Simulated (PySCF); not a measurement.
# One molecule, a ladder of functionals, a line

Molecule: SMILES C=N[SiH2]OC, C2H7NOSi.

Atom-mapped SMILES (the numbers label the heavy atoms): `[CH2:1]=[N:2][SiH2:3][O:4][CH3:5]`; H(Xn) means a hydrogen on atom n. Ha(C1) is cis to Si3; Hb(C1) is trans to Si3.

GIAO shieldings (ppm, equivalent atoms averaged) in PySCF 2.14 on the PBE0-D3(BJ)/def2-SVP geometry, basis pcSseg-2, gas phase, non-relativistic:

| functional | exact exchange (%) | σ(C1) | σ(C5) | σ(Si3) | σ(O4) |
| --- | --- | --- | --- | --- | --- |
| BLYP | 0 | 0.2 | 118.4 | 339.5 | 291.6 |
| BP86 | 0 | 2.4 | 122.8 | 345.3 | 296.8 |
| PBE | 0 | 1.8 | 123.1 | 345.0 | 296.2 |
| B3LYP | 20 | 2.5 | 124.1 | 352.9 | 302.8 |
| PBE0 | 25 | 5.1 | 129.6 | 362.5 | 309.2 |
| mPW1PW91 | 25 | 4.7 | 128.9 | 362.4 | 308.9 |
| HF | 100 | 18.5 | 142.1 | 413.2 | 332.7 |

**Question.** Fit each shielding as a line in the percentage of exact exchange.

**Answer.** σ(C1) = 0.9 + 0.17 x (rms 1.0 ppm); σ(C5) = 121.9 + 0.21 x (rms 2.0 ppm); σ(Si3) = 343.1 + 0.70 x (rms 2.6 ppm); σ(O4) = 296.3 + 0.38 x (rms 2.6 ppm). The functionals also differ in their semilocal parts, which the line can't hold; Hartree–Fock has no correlation at all.

**Question.** What does the line predict for BHandHLYP (50 %), and what does the run give?

**Answer.** σ(C1): 9.4 predicted, 7.3 computed; σ(C5): 132.4 predicted, 131.4 computed; σ(Si3): 378.1 predicted, 373.9 computed; σ(O4): 315.3 predicted, 315.6 computed ppm.

Wall times with 12 atoms in the input: HF/pcSseg-2 NMR shielding, 14 s; PBE0/pcSseg-2 NMR shielding, 24 s; B3LYP/pcSseg-2 NMR shielding, 25 s; BHandHLYP/pcSseg-2 NMR shielding, 33 s; BP86/pcSseg-2 NMR shielding, 34 s; PBE/pcSseg-2 NMR shielding, 35 s; BLYP/pcSseg-2 NMR shielding, 35 s. They ran on one thread (processor not recorded). Each time covers all that its run computed.
